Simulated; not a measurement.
`[F][Sn]([Cl])([Cl])[Cl]` + NH₃ → `[NH2][Sn]([F])([Cl])[Cl]` + HCl at 500 K and 1 bar (ligand exchange at the Sn–Cl bond).

Calculated with an electronic-structure code (gas phase, PBE0-D4/def2-TZVP geometries, no zero-point term in ΔE). CCSD(T)/CBS adds triple-zeta CCSD(T) − MP2 to the extrapolated MP2 energy (def2 sets, frozen cores). This one scheme is used for every species. Elements past krypton have def2 core potentials. For Sn outer-core shells are correlated without core-valence functions, which leaves a few kJ/mol of doubt a bond. One conformer a species, not always the lowest.

```tsv
species	CCSD(T)/CBS energy (Eh)	H − E (kJ/mol)	S (J/(mol·K))
`[F][Sn]([Cl])([Cl])[Cl]`	-1693.31956	56.8	420.2
NH₃	-56.50880	108.2	211.8
`[NH2][Sn]([F])([Cl])[Cl]`	-1289.42050	125.4	451.6
HCl	-460.38127	32.5	201.9
```

H − E and S are ideal-gas, rigid-rotor, harmonic terms from PBE0-D4/def2-TZVP, for one conformer and one mirror image of each species. 1 Eh = 2625.50 kJ/mol, R = 8.31446 J/(mol·K).

Question: By hand: ΔE, ΔH, ΔS and ΔG.

Answer: ΔE = (-1289.42050) + (-460.38127) − (-1693.31956) − (-56.50880) = 0.02659 Eh = 69.8 kJ/mol. Δ(H − E) = 125.4 + 32.5 − 56.8 − 108.2 = -7.1, so ΔH = 62.7 kJ/mol. ΔS = 451.6 + 201.9 − 420.2 − 211.8 = 21.5 J/(mol·K). ΔG = 62.7 − 500 × (21.5)/1000 = 52.0 kJ/mol.

Question: By hand: the equilibrium constant, and the temperature at which ΔG would vanish if ΔH and ΔS stayed fixed.

Answer: log₁₀ K = −ΔG/(RT ln 10) = -5.4. ΔG = 0 at ΔH/ΔS = 2916 K, far beyond where these terms or the molecules hold.

ΔH outweighs TΔS. A doubt of 5 kJ/mol in ΔE shifts log₁₀ K by 0.5 here. Other conformers and mirror images would add mixing entropy, several J/(mol·K) or more a flexible species. Modes under 60 cm⁻¹, often nearly free rotors, make the harmonic entropy too high. These are equilibria of isolated gas molecules and say nothing of rates. Largest T1 diagnostic: 0.012 (customary marks: 0.02 for closed shells, 0.045 for open ones).

Wall-clock times of runs on species here (2 to 7 atoms): PBE0-D4/def2-TZVP relaxation (4 runs), 0.65 s to 2.3 min each; PBE0-D4/def2-TZVP vibrational analysis (4 runs), 1.5 s to 2.1 min each. They ran on 2 to 4 threads of AMD EPYC 7R13 or Arm Neoverse V1 (where recorded). Some hosts were shared, so the times are rough. The program was a development build.
